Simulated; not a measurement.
Input (RI-MP2/cc-pVTZ):
A basis named .json is the Basis Set Exchange file of that set.

Input:
```yaml
crystal:
  periodic: [false, false, false]
  atoms:
    - {symbol: Ge, position_ang: [-0.31566085, -0.13861252, -0.25058691]}
    - {symbol: O, position_ang: [1.13937697, 0.38824038, 0.88037767]}
    - {symbol: H, position_ang: [0.98613152, 1.32967773, 0.97575993]}
basis:
  gaussian:
    orbitals: cc-pVTZ
    fitting: {mean_field: def2-universal-jkfit, correlation: cc-pVTZ-RIFIT.json}
total_charge: -1
magnetization: {spin_polarized: false}
correlation: {method: mp2, electrons: outside_noble_gas}
```

End of the output:

```
integrals: 0.02 GiB planned
361 factors; integrals over basis functions are off by at most 8.8e-1 eV
277 factors; integrals over basis functions are off by at most 1.3e2 eV
mean field: 0.17 GiB planned
mean field evaluation 1: about -58525.8090 eV, gradient 2.0e1 eV
mean field evaluation 2: about -58526.6808 eV, gradient 1.5e1 eV
mean field evaluation 4: about -58527.0304 eV, gradient 8.1e-1 eV
mean field evaluation 8: about -58525.9314 eV, gradient 9.7e0 eV
mean field evaluation 16: about -58527.0296 eV, gradient 1.5e-1 eV
mean field -58527.03454207 eV, -2150.8288483723 hartree, gradient 1.1e-6 eV, S^2 0.000000; 6 other end points of the search recorded, 0 dependent functions left out; unrestricted orbitals would lower it
mean field evaluation 32: about -58527.1405 eV, gradient 1.1e1 eV
15 core orbitals not correlated
reference -58527.03454207 eV, -2150.8288483723 hartree; 6, 6 occupied and 66, 66 virtual orbitals, 277 factors
second order -9.45692558 eV of doubles, -0.00000000 eV of singles
Total energy: -58536.49146765 eV, -2151.1763839773 hartree
```
